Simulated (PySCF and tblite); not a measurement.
Computed ¹H and ¹³C shifts (ppm) of 4 molecules with 9 carbons each, averaged over conformers at 298.15 K: GIAO PBE0/6-31G* on GFN2-xTB geometries, unscaled, against TMS (¹H), TMS (¹³C) at the same level; H on other atoms than carbon is left out (PySCF, tblite).

P. ¹H: 3.31 (1H), 2.55 (1H), 2.37 (1H), 1.77 (1H), 1.47 (1H), 1.41 (3H), 1.14 (1H), 0.62 (1H), 0.61 (1H), 0.49 (1H) ¹³C: 76.5 (1C), 70.6 (1C), 35.2 (1C), 33.8 (1C), 26.4 (1C), 21.0 (1C), 20.1 (1C), 15.3 (1C), 15.0 (1C)
Q. ¹H: 8.86 (1H), 7.18 (1H), 2.72 (1H), 0.31 (9H) ¹³C: 174.4 (1C), 148.4 (1C), 142.8 (1C), 119.9 (1C), 81.0 (1C), 76.8 (1C), -1.0 (3C)
R. ¹H: 8.07 (1H), 7.85 (1H), 7.56 (1H), 7.19 (1H), 4.61 (2H), 1.38 (3H) ¹³C: 157.8 (1C), 156.9 (1C), 127.3 (1C), 123.9 (1C), 120.5 (1C), 115.4 (1C), 113.9 (1C), 59.8 (1C), 15.5 (1C)
S. ¹H: 8.24 (1H), 8.04 (1H), 7.64 (1H), 7.61 (1H), 5.95 (2H), 4.01 (3H) ¹³C: 158.0 (1C), 133.5 (1C), 124.9 (1C), 124.3 (1C), 122.8 (1C), 122.2 (1C), 120.4 (1C), 81.1 (1C), 51.1 (1C)

The molecules:
1. C9H9FO2, SMILES CCOC(=O)c1cccc(F)c1
2. C9H9FO2, SMILES COC(=O)c1cccc(CF)c1
3. C9H12, SMILES C#C[C@@H]1[C@H](C)CC12CC2
4. C9H12N2Si, SMILES C#Cc1ccnc([Si](C)(C)C)n1

Task: Which spectrum belongs to which molecule?

Result: P is 3; Q is 4; R is 1; S is 2.

Assigned:
1. [CH3:1][CH2:2][O:3][C:4](=[O:5])[c:6]1[cH:7][cH:8][cH:9][c:10]([F:11])[cH:12]1: ¹³C: 157.8 (C10), 156.9 (C4), 127.3 (C6), 123.9 (C8), 120.5 (C7), 115.4 (C9), 113.9 (C12), 59.8 (C2), 15.5 (C1) ppm.
2. [CH3:1][O:2][C:3](=[O:4])[c:5]1[cH:6][cH:7][cH:8][c:9]([CH2:10][F:11])[cH:12]1: ¹³C: 158.0 (C3), 133.5 (C9), 124.9 (C5), 124.3 (C6), 122.8 (C7), 122.2 (C8), 120.4 (C12), 81.1 (C10), 51.1 (C1) ppm.
3. [CH:1]#[C:2][C@@H:3]1[C@H:4]([CH3:5])[CH2:6][C:7]12[CH2:8][CH2:9]2: ¹³C: 76.5 (C2), 70.6 (C1), 35.2 (C6), 33.8 (C3), 26.4 (C4), 21.0 (C5), 20.1 (C7), 15.3 (C9), 15.0 (C8) ppm.
4. [CH:1]#[C:2][c:3]1[cH:4][cH:5][n:6][c:7]([Si:8]([CH3:9])([CH3:10])[CH3:11])[n:12]1: ¹³C: 174.4 (C7), 148.4 (C5), 142.8 (C3), 119.9 (C4), 81.0 (C1), 76.8 (C2), -1.0 (C9/C10/C11) ppm.

Unscaled shifts at such levels can be off by 15 ppm or more for ¹³C and 0.8 ppm for ¹H.

For scale, the study of CCOC(=O)c1cccc(F)c1 took 3.1 min on 1 thread of Arm Neoverse V1, shared host (rough), launched as `OMP_NUM_THREADS=1 python ens_run.py task.json out`.
